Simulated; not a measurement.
The numbers below are computed, except where a source is named.
Ds, configuration [Rn] 5f14 6d9 7p1 (a chosen configuration; the ground configuration is not known).

Level of theory: scalar-relativistic Kohn-Sham, PBE, spin-unpolarised, spherical densities, finite nucleus; Fermi nuclear charge, rms radius 6.05 fm (estimated from 0.836 A^(1/3) + 0.57 fm) (a radial shooting solver on a logarithmic mesh with Libxc functionals).

Energy parts (hartree):
part                        energy
total                  -44674.0219
kinetic                 58204.5214
electron-nucleus      -118233.7411
Hartree                 16014.3309
exchange-correlation     -659.1332

Orbitals (lengths in bohr, moments of r in powers of bohr; <r^-3> diverges for s and p1/2; r(max) is where P^2 peaks):
orbital  occ.  eigenvalue (hartree)  <r^-3>    r(max)      <r^2>
1s          2             -6722.215       -  0.005536  0.0001500
2s          2             -1356.066       -   0.03555   0.002185
2p          6             -1032.305  106400   0.03264   0.002232
3s          2             -361.4140       -    0.1026    0.01419
3p          6             -274.7899   27770    0.1106    0.01680
3d         10             -220.0627    2505   0.09151    0.01431
4s          2             -101.9674       -    0.2274    0.06346
4p          6             -73.91456    7994    0.2531    0.07953
4d         10             -53.07847   678.1    0.2558    0.08579
4f         14             -33.43574   158.9    0.2160    0.07802
5s          2             -25.79719       -    0.4546     0.2469
5p          6             -16.52329    2245    0.5186     0.3294
5d         10              -9.01522   166.7    0.5714     0.4264
6s          2              -4.42604       -    0.9109      1.059
5f         14              -2.13509   27.24    0.6394     0.6608
6p          6              -2.02534   418.9     1.109      1.695
6d          9              -0.29062   15.46     1.488      4.238
7p          1              -0.07156   20.16     3.485      24.43

The highest occupied level is 7p at -1.947 eV. The electron density at the nucleus is 3.362e+07 e/bohr^3 (large components only). The density falls to 0.001 e/bohr^3 at r = 4.75 bohr. Summed over all electrons, <r^2> = 93.68 bohr^2, which gives a Langevin (diamagnetic) susceptibility term of -74.2 x 10^-6 cm^3/mol.

Timing: the run behind this needed 0.19 s of wall time on one thread (processor not recorded).
